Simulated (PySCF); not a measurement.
## Steps of a relaxation of [Gd(MeCN)3]3+

[Gd(MeCN)3]3+ (singlet in the valence; each metal's 4f electrons, 7 of them, lie in its core potential, out of spins and levels). PySCF 2.14.0, RKS TPSS, Gd lcecp-1-SVP with ECP53, N def2-SVP, C def2-SVP, H def2-SVP; non-relativistic Hamiltonian with scalar-relativistic core potentials where named; density fitting; no spin-orbit coupling. Origin of the start: displaced along the imaginary mode. Columns: position (Å) and force (eV/Å). Energies are counted from the last step; some of the 4 steps are shown. Forces carry noise of the integration grid, about 0.01 to 0.03 eV/Å.

Run from Python with OMP_NUM_THREADS=4. Where DIIS fails, smearing, a level shift and second-order steps follow.
It took 44 s on 4 threads of Arm Neoverse V2, with other jobs on the host, from the converged density of the start.

```xyz
19
step 0  E = 0.106 eV
Gd    0.0000    0.0000    0.0000     0.00    0.00    0.00
N     2.3104   -0.0008   -0.0003    -0.06    0.00    0.00
C     3.4895   -0.0006    0.0000     0.06    0.00    0.00
C     4.9246    0.0004    0.0004     0.60    0.00   -0.01
H     5.2946    0.2500   -1.0456    -0.21   -0.19    0.78
H     5.2946    0.7834    0.7363    -0.20   -0.57   -0.54
H     5.2974   -1.0283    0.3068    -0.20    0.76   -0.22
N    -1.1545    2.0013   -0.0003     0.03   -0.06    0.00
C    -1.7442    3.0223    0.0000    -0.03    0.06    0.00
C    -2.4626    4.2647    0.0004    -0.30    0.52   -0.01
H    -2.8638    4.4603   -1.0456     0.26   -0.09    0.78
H    -3.3258    4.1936    0.7363     0.60    0.11   -0.54
H    -1.7582    5.1018    0.3068    -0.55   -0.55   -0.22
N    -1.1559   -2.0005   -0.0003     0.04    0.05    0.00
C    -1.7453   -3.0217    0.0000    -0.03   -0.06    0.00
C    -2.4620   -4.2650    0.0004    -0.30   -0.52   -0.01
H    -2.4308   -4.7103   -1.0456    -0.06    0.27    0.78
H    -1.9689   -4.9770    0.7363    -0.40    0.46   -0.54
H    -3.5392   -4.0735    0.3068     0.76   -0.20   -0.22
```

```xyz
19
step 1  E = 0.000 eV
Gd    0.0000    0.0000    0.0001     0.00    0.00    0.00
N     2.3096   -0.0007   -0.0004     0.10    0.00    0.00
C     3.4895   -0.0005   -0.0001    -0.06    0.00    0.00
C     4.9249    0.0004    0.0003     0.03    0.00    0.00
H     5.2980    0.2430   -1.0163    -0.02    0.00    0.00
H     5.2984    0.7615    0.7158    -0.02    0.00    0.00
H     5.3009   -0.9996    0.2983    -0.02    0.00    0.00
N    -1.1542    2.0005   -0.0004    -0.05    0.09    0.00
C    -1.7443    3.0222   -0.0001     0.03   -0.05    0.00
C    -2.4628    4.2649    0.0003    -0.02    0.03    0.00
H    -2.8594    4.4667   -1.0163     0.01   -0.02    0.00
H    -3.3087    4.2078    0.7158     0.01   -0.02    0.00
H    -1.7848    5.0905    0.2983     0.01   -0.01    0.00
N    -1.1554   -1.9998   -0.0004    -0.05   -0.09    0.00
C    -1.7451   -3.0217   -0.0001     0.03    0.05    0.00
C    -2.4621   -4.2652    0.0003    -0.02   -0.03    0.00
H    -2.4386   -4.7097   -1.0163     0.01    0.02    0.00
H    -1.9897   -4.9693    0.7158     0.01    0.02    0.00
H    -3.5161   -4.0909    0.2983     0.01    0.02    0.00
```

```xyz
19
step 2  E = 0.000 eV
Gd    0.0000    0.0000    0.0001     0.00    0.00    0.00
N     2.3106   -0.0005   -0.0004    -0.06    0.00    0.00
C     3.4890   -0.0003   -0.0001     0.06    0.00    0.00
C     4.9241    0.0004    0.0002     0.00    0.00    0.00
H     5.2939    0.2432   -1.0172     0.00    0.00    0.00
H     5.2944    0.7620    0.7166     0.00    0.00    0.00
H     5.2966   -1.0006    0.2985     0.00    0.00    0.00
N    -1.1548    2.0012   -0.0004     0.04   -0.06    0.00
C    -1.7443    3.0217   -0.0001    -0.03    0.06    0.00
C    -2.4624    4.2642    0.0002     0.00    0.00    0.00
H    -2.8576    4.4631   -1.0172     0.00    0.00    0.00
H    -3.3072    4.2041    0.7166     0.00    0.00    0.00
H    -1.7818    5.0873    0.2985     0.00    0.00    0.00
N    -1.1557   -2.0008   -0.0004     0.04    0.06    0.00
C    -1.7447   -3.0214   -0.0001    -0.03   -0.06    0.00
C    -2.4617   -4.2646    0.0002     0.00    0.00    0.00
H    -2.4363   -4.7063   -1.0172     0.00    0.00    0.00
H    -1.9873   -4.9661    0.7166     0.00    0.00    0.00
H    -3.5148   -4.0867    0.2985     0.00    0.00    0.00
```

Question: Where does the relaxation end?

Answer: It converges at step 3 in C3:
```xyz
19
step 3  E = 0
Gd    0.0000    0.0000    0.0000
N     2.3105   -0.0004   -0.0004
C     3.4897   -0.0002   -0.0001
C     4.9247    0.0004    0.0003
H     5.2943    0.2433   -1.0173
H     5.2948    0.7621    0.7167
H     5.2969   -1.0008    0.2985
N    -1.1549    2.0011   -0.0004
C    -1.7447    3.0222   -0.0001
C    -2.4628    4.2647    0.0003
H    -2.8578    4.4634   -1.0173
H    -3.3074    4.2044    0.7167
H    -1.7817    5.0876    0.2985
N    -1.1555   -2.0007   -0.0004
C    -1.7450   -3.0221   -0.0001
C    -2.4620   -4.2652    0.0003
H    -2.4365   -4.7066   -1.0173
H    -1.9874   -4.9665    0.7167
H    -3.5151   -4.0868    0.2985
```

Question: How did the contacts change?

Answer: 
| contact | start (Å) | end (Å) |
| --- | --- | --- |
| Gd1–N2 (MeCN) | 2.310 | 2.310 |
| Gd1–N8 (MeCN) | 2.310 | 2.310 |
| Gd1–N14 (MeCN) | 2.310 | 2.310 |


No frequency check is given that shows the relaxed geometry to be a minimum. An lcecp potential fixes the number of 4f electrons, so in runs with it no electron can move into or out of that shell.
